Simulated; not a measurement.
Reactions of AlCl2H3OSi (`[SiH3][O][Al]([Cl])[Cl]`).

Gas-phase electronic energies from the program, PBE0-D4/def2-TZVP geometries. CBS: MP2 limit from def2 TZ/QZ plus the TZ coupled-cluster correction, frozen cores. DFT in def2-TZVPP. For Sc outer-core shells are correlated without core-valence functions, which leaves a few kJ/mol of doubt a bond. Scalar relativity is left out up to krypton. One conformer a species, not always the lowest.

| reaction | CCSD(T)/CBS(def2) (kJ/mol) |
| --- | --- |
| `[SiH3][O][Al]([Cl])[Cl]` + `OC(O)(O)[SiH3]` → `[SiH3][Al]([Cl])[Cl]` + `OC(O)(O)O[SiH3]` | 133 |
| `[SiH3][O][Al]([Cl])[Cl]` + `C[O][Sc]([OH])[Cl]` → `C[O][Sc]([Cl])[O][SiH3]` + `[OH][Al]([Cl])[Cl]` | ? |
| `[SiH3][O][Al]([Cl])[Cl]` + `BOCCO` → `B[O][Al]([Cl])[Cl]` + `OCCO[SiH3]` | 24 |
| `[SiH3][O][Al]([Cl])[Cl]` + `[NH2][Al]([OH])[SH]` → `[NH2][Al]([SH])[O][SiH3]` + `[OH][Al]([Cl])[Cl]` | -5 |

Question: Fill in the missing values. (Best estimate.)

Answer: Computed: `[SiH3][O][Al]([Cl])[Cl]` + `C[O][Sc]([OH])[Cl]` → `C[O][Sc]([Cl])[O][SiH3]` + `[OH][Al]([Cl])[Cl]`: -5.0 kJ/mol.

Largest T1 diagnostic: 0.015, for `C[O][Sc]([OH])[Cl]`.

Wall times of runs on species here: PBE0-D4/def2-TZVP vibrational analysis (8 runs), 37 s to 3.5 min each. They ran on 2 to 4 threads of various AMD EPYC, Arm Neoverse and Intel Xeon processors (where recorded), plus one NVIDIA H100 GPU for 2 of the runs. Some shared hosts and GPUs; development build.
